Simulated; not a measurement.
C₃H₁₂AlN, triplet, at a GFN2-xTB geometry (such geometries of metal compounds can be far from the true shape) (a higher spin typed on purpose: for a closed-shell molecule this is an excited state); CASSCF(6,5)/STO-3G.

The program was given this input:
Input:
```yaml
crystal:
  periodic: [false, false, false]
  atoms:
    - {symbol: Al, position_ang: [0.81873768, 1.36441935, 0.77587352]}
    - {symbol: H, position_ang: [2.22034641, 0.68799435, 0.33704137]}
    - {symbol: H, position_ang: [-0.48797782, 1.21833134, 2.01168345]}
    - {symbol: H, position_ang: [0.94022696, 0.52069399, 2.25709670]}
    - {symbol: C, position_ang: [0.28065778, -0.28600427, -1.58918674]}
    - {symbol: N, position_ang: [-0.22449016, -0.29329622, -0.22703510]}
    - {symbol: C, position_ang: [-1.66435818, -0.10464140, -0.23485039]}
    - {symbol: C, position_ang: [0.12331720, -1.54283183, 0.42380000]}
    - {symbol: H, position_ang: [-0.14704040, -1.09773556, -2.18825285]}
    - {symbol: H, position_ang: [1.36444976, -0.38567613, -1.56444240]}
    - {symbol: H, position_ang: [0.03908506, 0.66997180, -2.05517478]}
    - {symbol: H, position_ang: [-2.03424101, -0.11254544, 0.78911443]}
    - {symbol: H, position_ang: [-2.17530779, -0.88635693, -0.80896968]}
    - {symbol: H, position_ang: [-1.89375172, 0.86749376, -0.67281540]}
    - {symbol: H, position_ang: [-0.26221491, -2.41064174, -0.12387365]}
    - {symbol: H, position_ang: [1.20823544, -1.60885511, 0.48917931]}
    - {symbol: H, position_ang: [-0.28166966, -1.54618728, 1.43372622]}
basis:
  gaussian:
    orbitals: STO-3G
hamiltonian:
  xc: hf
correlation: {active_space: {window: {electrons: 6, orbitals: 5}}}
magnetization: {spin_polarized: false, initial_magnetization: 2}
```

It wrote (shortened):

```
Functional definition: HF
553 factors; integrals over basis functions are off by at most 3.3e-5 eV
mean field evaluation 1: about -11200.7032 eV, gradient 1.9e1 eV
mean field evaluation 2: about -11201.0809 eV, gradient 1.8e1 eV
mean field evaluation 4: about -11203.0698 eV, gradient 1.4e0 eV
mean field evaluation 8: about -11203.0946 eV, gradient 7.8e-3 eV
mean field -11203.09459690 eV, -411.7061327060 hartree, gradient 1.3e-6 eV, S^2 2.000000; 0 other end points of the search recorded, 0 dependent functions left out
reference -11203.09459690 eV, -411.7061327060 hartree; 26, 24 occupied and 15, 17 virtual orbitals, 553 factors
state -11203.73121166 eV, -411.7295278667 hartree
2 active orbitals were swapped for others, from the solution at -11203.52969848 eV, -411.7221223939 hartree to that at -11203.59666822 eV, -411.7245834866 hartree; typed "places" are swapped only where nearly empty or full, and so, without "given_window_search", are "orbital_numbers", "shells" and a window whose orbitals a file names under [Active]
1 active orbitals were swapped for others, from the solution at -11203.59666822 eV, -411.7245834866 hartree to that at -11203.73121166 eV, -411.7295278667 hartree; typed "places" are swapped only where nearly empty or full, and so, without "given_window_search", are "orbital_numbers", "shells" and a window whose orbitals a file names under [Active]
Total energy: -11203.73121166 eV, -411.7295278667 hartree
```
